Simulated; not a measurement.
Au IV, 76 electrons, occupied as [Xe] 4f14 5d8 (the NIST ground configuration).

All-electron calculation, Dirac Kohn-Sham, BLYP, spin-unpolarised, spherical densities, finite nucleus; open shells fill j = l - 1/2 first; Fermi nuclear charge, rms radius 5.4371 fm. Program: a radial shooting solver on a logarithmic mesh with Libxc functionals.

Energy parts (eV):
part                       energy
total                  -518173.13
kinetic                 594917.07
electron-nucleus      -1302074.50
Hartree                 198924.47
exchange-correlation     -9940.16

Orbitals (lengths in bohr, moments of r in powers of bohr; r(max) is where P^2 peaks):
| orbital | occ. | eigenvalue (eV) | <r> | <1/r> | r(max) | <r^4> |
|---|---|---|---|---|---|---|
| 1s1/2 | 2 | -80653.65 | 0.01687 | 95.68 | 0.01042 | 4.251e-07 |
| 2s1/2 | 2 | -14250.15 | 0.07047 | 23.52 | 0.06039 | 0.00006191 |
| 2p1/2 | 2 | -13671.50 | 0.05798 | 23.49 | 0.04446 | 0.00003676 |
| 2p3/2 | 4 | -11835.50 | 0.06653 | 19.14 | 0.05183 | 0.00005697 |
| 3s1/2 | 2 | -3390.593 | 0.1833 | 8.634 | 0.1699 | 0.002252 |
| 3p1/2 | 2 | -3129.320 | 0.1736 | 8.550 | 0.1586 | 0.001963 |
| 3p3/2 | 4 | -2724.195 | 0.1893 | 7.416 | 0.1736 | 0.002710 |
| 3d3/2 | 4 | -2288.558 | 0.1648 | 7.314 | 0.1352 | 0.001798 |
| 3d5/2 | 6 | -2201.470 | 0.1696 | 7.056 | 0.1393 | 0.001982 |
| 4s1/2 | 2 | -763.9637 | 0.4070 | 3.653 | 0.3832 | 0.05066 |
| 4p1/2 | 2 | -652.3478 | 0.4094 | 3.544 | 0.3813 | 0.05407 |
| 4p3/2 | 4 | -555.1516 | 0.4434 | 3.151 | 0.4122 | 0.07406 |
| 4d3/2 | 4 | -372.0993 | 0.4519 | 2.948 | 0.4051 | 0.08870 |
| 4d5/2 | 6 | -353.9981 | 0.4631 | 2.857 | 0.4146 | 0.09759 |
| 5s1/2 | 2 | -143.9982 | 0.9245 | 1.483 | 0.8481 | 1.332 |
| 4f5/2 | 6 | -119.2254 | 0.4949 | 2.481 | 0.3731 | 0.1806 |
| 4f7/2 | 8 | -115.4105 | 0.5019 | 2.446 | 0.3777 | 0.1914 |
| 5p1/2 | 2 | -107.5799 | 0.9966 | 1.358 | 0.8954 | 1.879 |
| 5p3/2 | 4 | -90.7677 | 1.091 | 1.216 | 0.9744 | 2.711 |
| 5d3/2 | 4 | -41.4659 | 1.415 | 0.9226 | 1.167 | 9.071 |
| 5d5/2 | 4 | -39.6255 | 1.461 | 0.8906 | 1.202 | 10.32 |

The highest occupied level is 5d5/2 at -39.625 eV. The density falls to 0.001 e/bohr^3 at r = 3.31 bohr. The electron density at the nucleus is 2.144e+06 e/bohr^3. Summed over all electrons, <r^2> = 37.70 bohr^2, which gives a Langevin (diamagnetic) susceptibility term of -29.9 x 10^-6 cm^3/mol.

Timing: the run behind this needed 0.15 s (wall time) on one thread (processor not recorded).
